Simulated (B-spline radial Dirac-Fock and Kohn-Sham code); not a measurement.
ΔSCF core binding energies without Breit or QED terms, calculated with a B-spline atomic structure program.

A sound run for the Cf atom, configuration [Rn] 5f10 7s2: The ground state converged in 11 iterations, with total energy -33059.37724 Ha, virial ratio 1.78841 and highest orbital energy -5.41 eV. ΔSCF binding energies: K (1s) 135861.2 eV, L3 (2p3/2) 19982.0 eV, M5 (3d5/2) 4260.7 eV.

A second run, with one unsound setting: The ground state converged in 16 iterations, with total energy -35471.11563 Ha, virial ratio 1.22608 and highest orbital energy -4.12 eV. ΔSCF binding energies: K (1s) 65873.0 eV, L3 (2p3/2) 20534.5 eV, M5 (3d5/2) 4092.6 eV.

```
iter   energy (Ha)        error
   1   -35416.04920570  3.12e+01
   2   -35417.32733179  1.60e+00
   3   -35466.77796011  6.73e-01
   4   -35470.71297494  3.20e-01
   5   -35460.29909539  3.79e-01
   6   -35466.80230302  3.90e-01
   7   -35469.90038508  1.94e-01
   8   -35470.82139559  8.93e-02
   9   -35471.04867849  3.71e-02
  16   -35471.11563150  7.23e-07
```

Task: Which fault fits the second run best?
A. mesh too coarse
B. speed of light below Z
C. damping too heavy
D. overfilled shell

Result: B. The input had c_factor = 0.6308: c_factor makes c so small that Zα exceeds 1, so any numbers that come out have no meaning.
